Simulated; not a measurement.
trans-[CoCl2(en)2]+ (C4H16Cl2CoN4⁺), relaxed as a singlet with RKS PBE-D4/def2-SVP, starting from the GFN2-xTB geometry. Force threshold 0.03 eV/Å.

The restricted singlet is unstable towards broken spin symmetry in Hartree–Fock (as tested in another run); at PBE-D4/def2-SVP this wasn't settled.

Start:

Cartesian coordinates in Å:
```
C 1.662 0.735 -2.148
C 2.171 -0.621 -1.684
C -1.385 -0.163 2.446
C -2.450 0.058 1.383
Cl -0.887 -1.802 -0.937
Cl 0.896 1.793 0.943
Co 0.002 -0.003 0.002
N 0.237 0.786 -1.777
N 1.801 -0.733 -0.262
N -0.256 -0.820 1.765
N -1.782 0.762 0.275
H -0.289 0.196 -2.429
H -0.097 1.744 -1.883
H 1.806 0.869 -3.224
H 2.186 1.531 -1.614
H 1.664 -1.417 -2.235
H 3.250 -0.715 -1.830
H 2.438 -0.147 0.286
H 1.933 -1.700 0.038
H -0.503 -1.800 1.599
H 0.556 -0.804 2.382
H -1.766 -0.768 3.274
H -1.041 0.799 2.833
H -2.811 -0.904 1.011
H -3.294 0.631 1.776
H -1.640 1.738 0.551
H -2.398 0.755 -0.539
```

Question: Estimate the energy that the relaxation releases and the steps that it takes.

Answer: 0.12 eV, in 4 steps; 13 s on 2 threads of AMD EPYC 7R13 on a shared host and a share (18 GiB) of an NVIDIA H100 80GB HBM3. No frequencies were taken in this run, so the end may be a saddle point.

Question: Does the start keep its bonding and symmetry?

Answer: By distances, no bond broke or formed. The bond that changes most is Cl5–Co7, from 2.22 to 2.25 Å (atoms count from 1). Point group D2 at the start, D2 at the end, both within 0.05 Å.

Question: Predict the relaxed structure.

Answer: 
```xyz
27

C     1.6631    0.7284   -2.1566
C     2.1773   -0.6193   -1.6807
C    -1.3882   -0.1722    2.4476
C    -2.4521    0.0639    1.3895
Cl   -0.9036   -1.8264   -0.9561
Cl    0.9030    1.8262    0.9565
Co    0.0000   -0.0001   -0.0001
N     0.2253    0.7986   -1.7843
N     1.8057   -0.7424   -0.2461
N    -0.2404   -0.8294    1.7682
N    -1.7905    0.7728    0.2621
H    -0.3467    0.2211   -2.4251
H    -0.1033    1.7745   -1.8353
H     1.8141    0.8643   -3.2474
H     2.1783    1.5530   -1.6239
H     1.6697   -1.4437   -2.2208
H     3.2718   -0.7188   -1.8333
H     2.4302   -0.1653    0.3439
H     1.8825   -1.7261    0.0531
H    -0.4466   -1.8271    1.5854
H     0.6006   -0.7681    2.3614
H    -1.7744   -0.7834    3.2894
H    -1.0193    0.7917    2.8522
H    -2.8284   -0.9002    0.9923
H    -3.3113    0.6394    1.7915
H    -1.6353    1.7687    0.4976
H    -2.3816    0.7198   -0.5809
```
Bond lengths: 4 × C–N 1.49 Å; 4 × Co–N 1.97 Å; 2 × Cl–Co 2.25 Å; 2 × C–C 1.52 Å; 8 × H–N 1.03 to 1.04 Å; 8 × C–H 1.11 Å.
